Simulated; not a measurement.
Results of a calculation; reference values are marked as such.
How relativity changes the ionisation of the polonium ion Po+ ([Hg] 6p3) to Po2+ ([Hg] 6p2). Spin-unpolarised spherical Kohn-Sham, PBEsol, point nucleus unless stated (finite: rms radius 5.5628 fm), a radial shooting solver on a logarithmic mesh with Libxc functionals. A level marked "c x" has the speed of light scaled by that factor and shares open shells by 2j + 1; other Dirac levels either fill j = l - 1/2 first or share by 2j + 1.

\begin{tabular}{lrrrrr}
level & E(Po+) (hartree) & E(Po2+) (hartree) & IE (eV) & HOMO & <r> HOMO (bohr) \\ \hline
non-rel. & -20675.1994 & -20674.5760 & 16.966 & 6p & 2.678 \\
scalar-rel. & -22186.5589 & -22185.9323 & 17.051 & 6p & 2.615 \\
scalar-rel., finite nucleus & -22179.2945 & -22178.6678 & 17.054 & 6p & 2.615 \\
Dirac, 2j+1 shares & -22241.5481 & -22240.9141 & 17.253 & 6p3/2 & 2.708 \\
Dirac, low j first & -22241.6513 & -22241.0720 & 15.763 & 6p3/2 & 2.730 \\
Dirac, 2j+1 shares, finite nucleus & -22234.1810 & -22233.5469 & 17.256 & 6p3/2 & 2.707 \\
Dirac, c x 0.85 & -23080.5990 & -23079.9558 & 17.504 & 6p3/2 & 2.730 \\
Dirac, c x 1.5 & -21291.0806 & -21290.4539 & 17.054 & 6p3/2 & 2.687 \\
Dirac, c x 5 & -20726.6117 & -20725.9880 & 16.972 & 6p3/2 & 2.679 \\
\end{tabular}

NIST Atomic Spectra Database: 19 eV (semi-empirical). The relativistic part of the total energy of Po+ is -1559 hartree (Dirac, 2j+1 shares, finite nucleus), 7.5 % of the non-relativistic value. Spin polarisation and multiplet splitting of open shells are left out at every level.

Beside tabulated values, note that relativity, absent from the non-relativistic runs, is large for the heavy elements, and spin-unpolarised runs miss the spin-polarisation part of the exchange energy of open shells, and scalar-relativistic runs lack spin-orbit coupling.

Cost: 18 timed runs behind this took 0.12 to 0.2 s of wall time each (median 0.18 s), on one thread (processor not recorded).
